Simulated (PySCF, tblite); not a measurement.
Isomers of C8H8F (doublet state). Method: GFN2-xTB as coded in tblite; computed harmonic values from a numerical Hessian at the method's own geometry, unscaled. The method is semi-empirical: single wavenumbers can be off by several per cent or more. One conformer each. Open shells enter through the occupations alone, without spin polarisation, and single modes of such species can be off by tens of per cent.

Electronic energies: B3LYP/pcH-1 single points on the GFN2-xTB geometries (PySCF, gas phase).

```json
{"SMILES": "F[C@H]1[CH][C@@H]2[C@@H]3C=C[C@H]1[C@H]23", "electronic energy, lowest = 0 (kJ/mol)": "7.4"}
{"SMILES": "C#CC(=C)[CH][C@H](F)C=C", "electronic energy, lowest = 0 (kJ/mol)": "91.0"}
{"SMILES": "C=[C]C(=C)/C=C(\\F)C=C", "electronic energy, lowest = 0 (kJ/mol)": "52.0"}
{"SMILES": "C#C[C](C)/C=C(\\F)C=C", "electronic energy, lowest = 0 (kJ/mol)": "0.0"}
{"SMILES": "C#CC(=C)C[C](F)C=C", "electronic energy, lowest = 0 (kJ/mol)": "67.7"}
```

Question: How do GFN2-xTB zero-point energies change the relative energies?

Answer: 
```tsv
SMILES	ZPE (kJ/mol)	of it from modes above 1550 cm⁻¹	electronic (kJ/mol)	with ZPE, lowest = 0 (kJ/mol)	lowest mode (cm⁻¹)	rings
C#C[C](C)/C=C(\F)C=C	333.0	171.3	0.0	0.0	74	0
F[C@H]1[CH][C@@H]2[C@@H]3C=C[C@H]1[C@H]23	348.1	156.7	7.4	22.4	121	3
C=[C]C(=C)/C=C(\F)C=C	328.9	179.3	52.0	47.9	39	0
C#CC(=C)C[C](F)C=C	332.1	172.9	67.7	66.7	27	0
C#CC(=C)[CH][C@H](F)C=C	329.8	173.1	91.0	87.7	41	0
```

The zero-point energies span 19.2 kJ/mol, from `C=[C]C(=C)/C=C(\F)C=C` to `F[C@H]1[CH][C@@H]2[C@@H]3C=C[C@H]1[C@H]23`. The order is unchanged.

Question: And how do the electronic energies of GFN2-xTB itself compare?

Answer: `C#C[C](C)/C=C(\F)C=C` 129.5; `F[C@H]1[CH][C@@H]2[C@@H]3C=C[C@H]1[C@H]23` 0.0; `C=[C]C(=C)/C=C(\F)C=C` 206.2; `C#CC(=C)C[C](F)C=C` 198.4; `C#CC(=C)[CH][C@H](F)C=C` 224.6 kJ/mol, lowest = 0. Against the energies above, taken from the same isomer `C#C[C](C)/C=C(\F)C=C`, the largest difference is 136.9 kJ/mol.

Question: What do entropy and thermal enthalpy add at 298.15 K and 1 bar (rigid rotor, harmonic oscillator, one conformer each)?

Answer: 
```csv
SMILES,point group,symmetry number,S (J/(mol K)),H − H(0) (kJ/mol),ZPE + H − H(0) − TS (kJ/mol)
C#C[C](C)/C=C(\F)C=C,Cs,1,418.7,29.68,237.9
F[C@H]1[CH][C@@H]2[C@@H]3C=C[C@H]1[C@H]23,C1,1,347.1,20.50,265.1
C#CC(=C)C[C](F)C=C,C1,1,429.9,29.59,233.5
C#CC(=C)[CH][C@H](F)C=C,C1,1,422.2,29.47,233.4
```

S holds R ln(2S + 1) for the spin.

Not tabulated: `C=[C]C(=C)/C=C(\F)C=C` (point group not settled).

Wall time of the runs with 17 atoms in the input: PySCF (5 runs), 90 s to 1.9 min each. They ran on one thread of Arm Neoverse V1 or Arm Neoverse V2. The times give a sense of scale. The hosts were shared with other jobs.
